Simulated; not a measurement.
Reactions of `CC[SiH2]P`.

Program: an electronic-structure code. Geometries: PBE0-D4/def2-TZVP. ΔE: electronic, gas phase. CCSD(T)/CBS adds triple-zeta CCSD(T) − MP2 to the extrapolated MP2 energy (def2 sets, frozen cores). This one scheme is used for every species. Functionals use def2-TZVPP. B3LYP here is the variant with VWN-RPA as its local correlation; programs differ in this. For Ga outer-core shells are correlated without core-valence functions, which leaves a few kJ/mol of doubt a bond. Scalar relativity is left out up to krypton. Each species was taken in one conformer, which may not be the lowest.

| reaction | B3LYP-D4 (kcal/mol) | B2PLYP (kcal/mol) | PBE0-D4 (kcal/mol) | CCSD(T)/CBS(def2) (kcal/mol) |
| --- | --- | --- | --- | --- |
| `CC[SiH2]P` + `F[SiH]` → `[SiH3]P` + `CC[Si]F` | -3.3 | -3.7 | -3.5 | -2.9 |
| `CC[SiH2]P` + NH₃ → `NC[SiH2]P` + CH₄ | 7.9 | 8.3 | 8.6 | 9.5 |
| `CC[SiH2]P` + SiH₄ → `CC[SiH2][SiH3]` + PH₃ | 4.8 | 5.2 | 4.3 | 5.3 |
| `CC[SiH2]P` + H₂ → `[SiH3]P` + `CC` | -7.1 | -8.8 | -6.7 | -6.3 |
| `CC[SiH2]P` + `C#C` → `C#C[SiH2]CC` + PH₃ | -5.1 | -6.0 | -3.4 | -4.6 |
| `CC[SiH2]P` + `C#C[SiH3]` → `C#C[SiH2]P` + `CC[SiH3]` | 0.2 | -0.1 | 0.2 | 0.4 |
| `CC[SiH2]P` + H₂S → `CCS` + `[SiH3]P` | 9.7 | 9.0 | 9.8 | 10.0 |
| `CC[SiH2]P` + `CSCN` → `CNCSC` + `C[SiH2]P` | 5.1 | 5.0 | 5.5 | 5.6 |
| `CC[SiH2]P` + `[PH2][GaH2]` → `P[PH][GaH2]` + `CC[SiH3]` | 5.5 | 5.3 | 4.4 | 4.1 |
| `CC[SiH2]P` + H₂O → `CCO` + `[SiH3]P` | 17.1 | 16.4 | 18.2 | 19.4 |

Largest T1 diagnostic: 0.015, for `F[SiH]`.

Wall-clock times of runs on species here (2 to 14 atoms): PBE0-D4/def2-TZVPP single point (26 runs), 0.05 to 5.5 s each; PBE0-D4/def2-TZVP vibrational analysis (23 runs), 0.15 s to 3.2 min each. They ran on 2 to 4 threads of various AMD EPYC, Arm Neoverse and Intel Xeon processors (where recorded). Some hosts were shared, so the times are rough. The program was a development build.
